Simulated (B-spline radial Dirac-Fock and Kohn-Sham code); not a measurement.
Z = 101 (mendelevium), transition energy 200 keV. The computed values come from an atomic code on a B-spline grid: a Dirac-Hartree-Slater potential of the neutral atom with a Latter tail (no hole, which puts coefficients of high multipoles low close above an edge), finite nucleus with surface currents. Subshells that would emit electrons below 1 keV are left out.

Task: A pure transition shows α(K) = 0.205, L1/L2 = 0.0996 and L1/L3 = 0.334. What is its multipolarity?
A. M2
B. E4
C. E1
D. M4
E. E3
F. E2
G. M3
H. M1

Result: E. For comparison, α(K), L1/L2, L1/L3 are E1 0.0876, 1.97, 3.32; E2 0.130, 0.133, 0.335; E4 0.302, 0.0883, 0.330; M1 5.47, 6.52, 286; M2 15.3, 6.43, 7.11; M3 22.5, 4.99, 1.27; M4 28.2, 4.03, 0.513.
